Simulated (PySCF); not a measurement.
Ga(H)3(SH2) (GaH5S), SMILES S.[GaH3] (of its parts, which are bonded in the computed structure), neutral, multiplicity 1.

Geometry: B3LYP-D3(BJ)/def2-TZVP.

Level of theory: PBE/def2-TZVPD run with PySCF.

Symmetry labels are those of the subgroup Cs that the program uses (full group Cs).

Computed valence orbital energies around the gap with their symmetry:
```json
[
 {"orbital": "HOMO−7", "symmetry": "A'", "energy (eV)": "-18.90"},
 {"orbital": "HOMO−6", "symmetry": "A\"", "energy (eV)": "-18.90"},
 {"orbital": "HOMO−5", "symmetry": "A\"", "energy (eV)": "-12.17"},
 {"orbital": "HOMO−4", "symmetry": "A'", "energy (eV)": "-11.08"},
 {"orbital": "HOMO−3", "symmetry": "A'", "energy (eV)": "-10.01"},
 {"orbital": "HOMO−2", "symmetry": "A'", "energy (eV)": "-7.65"},
 {"orbital": "HOMO−1", "symmetry": "A\"", "energy (eV)": "-6.73"},
 {"orbital": "HOMO", "symmetry": "A'", "energy (eV)": "-6.68"},
 {"orbital": "LUMO", "symmetry": "A\"", "energy (eV)": "-1.49"},
 {"orbital": "LUMO+1", "symmetry": "A'", "energy (eV)": "-1.43"},
 {"orbital": "LUMO+2", "symmetry": "A'", "energy (eV)": "-0.87"},
 {"orbital": "LUMO+3", "symmetry": "A'", "energy (eV)": "0.19"}
]
```
